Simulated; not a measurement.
`[CH3][GeH2][C]#CF` + H₂ → `C#[C][GeH2][CH3]` + H–F at 400 K and 1 bar (hydrogenolysis of a C–F bond).

Program: an electronic-structure code. Geometries: PBE0-D4/def2-TZVP. ΔE: electronic, gas phase. CBS: MP2 limit from def2 TZ/QZ plus the TZ coupled-cluster correction, frozen cores. This one scheme is used for every species. For Ge outer-core shells are correlated without core-valence functions, which leaves a few kJ/mol of doubt a bond. Scalar relativity is left out up to krypton.

| species | CCSD(T)/CBS energy (Eh) | H − E (kJ/mol) | S (J/(mol·K)) |
| --- | --- | --- | --- |
| `[CH3][GeH2][C]#CF` | -2292.97901 | 203.1 | 388.4 |
| H₂ | -1.17544 | 38.0 | 139.0 |
| `C#[C][GeH2][CH3]` | -2193.82018 | 217.8 | 362.7 |
| H–F | -100.39570 | 36.5 | 182.2 |

H − E and S are ideal-gas, rigid-rotor, harmonic terms from PBE0-D4/def2-TZVP. For small species the MP2-based limit differs from directly extrapolated CCSD(T) by up to some mEh (0.8 for H₂); such offsets cancel only in part. 1 Eh = 2625.50 kJ/mol, R = 8.31446 J/(mol·K).

Question: By hand: ΔE, ΔH, ΔS and ΔG.

Answer: ΔE = (-2193.82018) + (-100.39570) − (-2292.97901) − (-1.17544) = -0.06143 Eh = -161.3 kJ/mol. Δ(H − E) = 217.8 + 36.5 − 203.1 − 38.0 = 13.2, so ΔH = -148.1 kJ/mol. ΔS = 362.7 + 182.2 − 388.4 − 139.0 = 17.5 J/(mol·K). ΔG = -148.1 − 400 × (17.5)/1000 = -155.1 kJ/mol.

Question: By hand: the equilibrium constant, and the temperature at which ΔG would vanish if ΔH and ΔS stayed fixed.

Answer: log₁₀ K = −ΔG/(RT ln 10) = 20.3. ΔH and −TΔS have one sign here, so there is no such temperature.

ΔH outweighs TΔS. A doubt of 5 kJ/mol in ΔE shifts log₁₀ K by 0.7 here. These are equilibria of isolated gas molecules and say nothing of rates. Largest T1 diagnostic: 0.012 (customary marks: 0.02 for closed shells, 0.045 for open ones).

Wall times of runs on species here (2 to 10 atoms): PBE0-D4/def2-TZVP relaxation (4 runs), 0.15 to 14 s each; PBE0-D4/def2-TZVP vibrational analysis (4 runs), 0.15 s to 1.9 min each. They ran on 2 to 4 threads of Arm Neoverse V1 or Intel Xeon 6975P-C (where recorded). Some hosts were shared, and the program was a development build.
